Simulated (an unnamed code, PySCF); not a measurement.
Molecule: BOF, net charge 0, triplet state. 
Structure (B3LYP-D3(BJ)/def2-TZVP (unnamed code) minimum search):
```xyz
3

F     -1.0677     0.1783     0.0816
B      0.0129    -0.4260    -0.3638
O      1.1931     0.0657     0.1356
```
Charge 0, spin multiplicity 3.

Dipole moments at this geometry, in debye (magnitudes).

| level | program | dipole (D) |
|---|---|---|
| SVWN5/def2-TZVPD | unnamed code | 0.44 |
| BP86/def2-TZVPD | PySCF | 0.42 |
| TPSS/def2-TZVPD | PySCF | 0.43 |
| BHLYP/def2-TZVPD | unnamed code | 0.70 |
| CAM-B3LYP/def2-TZVPD | PySCF | ? |
| CCSD(T)/aug-cc-pVDZ | unnamed code | ? |

### Question
Complete the blanks.

### Answer

- CAM-B3LYP/def2-TZVPD, dipole (D): 0.58
- CCSD(T)/aug-cc-pVDZ, dipole (D): 0.53
